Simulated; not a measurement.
`CC[O][GeH]([F])[F]` → `[OH][GeH]([F])[F]` + ethylene at 500 K and 1 bar (alkene loss).

Calculated with an electronic-structure code (gas phase, PBE0-D4/def2-TZVP geometries, no zero-point term in ΔE). CCSD(T)/CBS is the MP2 limit (def2-TZVPP, def2-QZVPP) plus CCSD(T) − MP2 in def2-TZVPP, frozen cores. This one scheme is used for every species. For Ge outer-core shells are correlated without core-valence functions, which leaves a few kJ/mol of doubt a bond. Scalar relativity is left out up to krypton. One conformer a species, not always the lowest.

```
             species  CCSD(T)/CBS energy (Eh)  H − E (kJ/mol)  S (J/(mol·K))
`CC[O][GeH]([F])[F]`              -2430.68207           272.0          464.1
 `[OH][GeH]([F])[F]`              -2352.17909           105.1          360.9
               `C=C`                -78.48111           155.1          245.3
```

H − E and S are ideal-gas, rigid-rotor, harmonic terms from PBE0-D4/def2-TZVP, for one conformer and one mirror image of each species. 1 Eh = 2625.50 kJ/mol, R = 8.31446 J/(mol·K).

Question: By hand: ΔE, ΔH, ΔS and ΔG.

Answer: ΔE = (-2352.17909) + (-78.48111) − (-2430.68207) = 0.02187 Eh = 57.4 kJ/mol. Δ(H − E) = 105.1 + 155.1 − 272.0 = -11.8, so ΔH = 45.6 kJ/mol. ΔS = 360.9 + 245.3 − 464.1 = 142.1 J/(mol·K). ΔG = 45.6 − 500 × (142.1)/1000 = -25.4 kJ/mol.

Question: By hand: the equilibrium constant, and the temperature at which ΔG would vanish if ΔH and ΔS stayed fixed.

Answer: log₁₀ K = −ΔG/(RT ln 10) = 2.7. ΔG = 0 at ΔH/ΔS = 321 K.

The number of gas molecules changes by +1, which sets the sign of ΔS. A doubt of 5 kJ/mol in ΔE shifts log₁₀ K by 0.5 here. Other conformers and mirror images would add mixing entropy, several J/(mol·K) or more a flexible species. Modes under 60 cm⁻¹, often nearly free rotors, make the harmonic entropy too high. These are equilibria of isolated gas molecules and say nothing of rates. Largest T1 diagnostic: 0.012 (customary marks: 0.02 for closed shells, 0.045 for open ones).

Wall-clock times of runs on species here (6 to 12 atoms): CCSD(T)/def2-TZVPP single point (3 runs), 2.1 to 22 s each on 2 threads, plus one NVIDIA H100 GPU for 2 of the runs; CCSD(T)/def2-QZVPP single point, 7 s on one NVIDIA H100 GPU, with 2 threads; MP2/def2-QZVPP single point (2 runs), 9.5 to 18 s each on 2 threads, plus one NVIDIA H100 GPU for one of the runs; PBE0-D4/def2-TZVP vibrational analysis (3 runs), 12 s to 2.6 min each on 2 threads, plus one NVIDIA H100 GPU for one of the runs. The processor was AMD EPYC 7R13 (where recorded). Some hosts and some GPUs were shared, and the program was a development build.
